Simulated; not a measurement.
Consider the redistribution: `BN(C)BC` + `C[S][Ge][F]` → `BN(C)B(C)F` + `C[S][GeH]`.

Computed with an electronic-structure code on PBE0-D4/def2-TZVP structures; ΔE is electronic, products minus reactants. CBS: MP2 limit from def2 TZ/QZ plus the TZ coupled-cluster correction, frozen cores. DFT in def2-TZVPP. For Ge outer-core shells are correlated without core-valence functions, which leaves a few kJ/mol of doubt a bond. Scalar relativity is left out up to krypton. One conformer a species, not always the lowest.

`BN(C)BC`:

Z-matrix (Å, degrees):
```
C
N 1 1.461
H 1 1.092 2 111.1
H 1 1.092 2 111.1 3 120.1
H 1 1.089 2 109.8 3 -119.9
B 2 1.433 1 120.0 3 -61.0
B 2 1.414 1 119.8 3 119.0
C 6 1.562 2 124.1 1 -0.3
H 6 1.197 2 116.2 1 -179.7
H 7 1.199 2 119.3 1 0.1
H 7 1.193 2 119.2 1 -179.9
H 8 1.091 6 116.5 2 5.4
H 8 1.097 6 108.6 2 -116.7
H 8 1.095 6 109.8 2 129.3
```

`C[S][Ge][F]`:

Cartesian coordinates in Å:
```
C -0.405 -0.387 -0.727
S 0.966 -1.010 0.282
Ge 1.352 0.522 1.848
F 0.109 1.695 1.391
H -0.062 -0.299 -1.757
H -1.223 -1.104 -0.677
H -0.737 0.583 -0.361
```

`BN(C)B(C)F`:

```xyz
14

B     1.548    0.476    0.286
N     0.242    0.477   -0.241
C    -0.174    1.542   -1.158
B    -0.738   -0.528    0.075
C    -0.575   -1.764    1.012
F    -1.933   -0.368   -0.515
H     2.301    1.353   -0.027
H     1.893   -0.387    1.033
H    -1.024    2.095   -0.754
H     0.655    2.231   -1.311
H    -0.475    1.131   -2.123
H    -1.318   -1.706    1.814
H     0.409   -1.877    1.459
H    -0.812   -2.674    0.451
```

`C[S][GeH]`:

```xyz
7

C     0.123   -0.146   -1.112
S     0.673    0.555    0.466
Ge   -0.818   -0.165    1.898
H    -0.786   -0.734   -0.981
H     0.913   -0.782   -1.512
H    -0.068    0.666   -1.813
H    -0.038    0.605    3.054
```

```json
{"level": "ωB97X-V", "ΔE (eV)": "-0.37"}
{"level": "r2SCAN", "ΔE (eV)": "-0.42"}
{"level": "MP2/def2-TZVPP", "ΔE (eV)": "-0.41"}
{"level": "MP2/CBS(def2)", "ΔE (eV)": "-0.37"}
```

(1) What does CCSD(T)/CBS give? (An estimate is asked.)

Largest T1 diagnostic among the species: 0.015.

Answers

(1) The program gave: -0.42 eV. The listed levels differ from it by 0.05, 0.00, 0.01, 0.05 eV.

In def2-TZVPP, CCSD(T) changes the Hartree–Fock value by +0.04 eV (the triples alone add +0.02 eV) and MP2 changes it by +0.10 eV. From PBE to PBE0 (25 % exact exchange), in def2-TZVPP and without D4, ΔE moves by −0.08 eV.

CCSD(T)/CBS has its own doubt, a few kJ/mol and more with outer-core shells, so smaller differences from it don't rank the levels.

Wall-clock times of runs on species here (7 to 14 atoms): PBE0-D4/def2-TZVPP single point (4 runs), 1.2 to 3.7 s each; wB97X-V/def2-TZVPP single point (4 runs), 3.2 to 10 s each; PBE0-D4/def2-TZVP relaxation (4 runs), 12 s to 1.9 min each; PBE0-D4/def2-TZVP vibrational analysis (3 runs), 36 s to 4.3 min each; CCSD(T)/def2-TZVPP single point (4 runs), 20 s to 19 min each. They ran on 4 threads of various Arm Neoverse and Intel Xeon processors. The hosts were shared, and the program was a development build.
